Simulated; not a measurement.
The same group exchange along the group Ti, Zr, Hf.

Computed with an electronic-structure code on PBE0-D4/def2-TZVP structures; ΔE is electronic, products minus reactants. CCSD(T)/CBS adds triple-zeta CCSD(T) − MP2 to the extrapolated MP2 energy (def2 sets, frozen cores). DFT in def2-TZVPP. def2 core potentials past Kr. For Br, Hf, Ti, Zr outer-core shells are correlated without core-valence functions, which leaves a few kJ/mol of doubt a bond. Scalar relativity is left out up to krypton. One conformer a species, not always the lowest.

| reaction | CCSD(T)/CBS(def2) (kJ/mol) |
| --- | --- |
| `[OH][Ti]([OH])([F])[F]` + `CCCBr` → `[OH][Ti]([F])([F])[Br]` + `CCCO` | 13 |
| `[OH][Zr]([OH])([F])[F]` + `CCCBr` → `[OH][Zr]([F])([F])[Br]` + `CCCO` | ? |
| `[OH][Hf]([OH])([F])[F]` + `CCCBr` → `[OH][Hf]([F])([F])[Br]` + `CCCO` | 8 |

Q: Fill in the missing values. (An estimate is asked.)

A: the program gave: `[OH][Zr]([OH])([F])[F]` + `CCCBr` → `[OH][Zr]([F])([F])[Br]` + `CCCO`: +7.3 kJ/mol.

Largest T1 diagnostic: 0.023, for `[OH][Ti]([OH])([F])[F]`.

Wall-clock times of runs on species here: CCSD(T)/def2-TZVPP single point (8 runs), 8 s to 4 min each. They ran on 2 to 4 threads of various AMD EPYC, Arm Neoverse and Intel Xeon processors (where recorded), plus one NVIDIA H100 GPU for one of the runs. Some shared hosts and GPUs; development build.
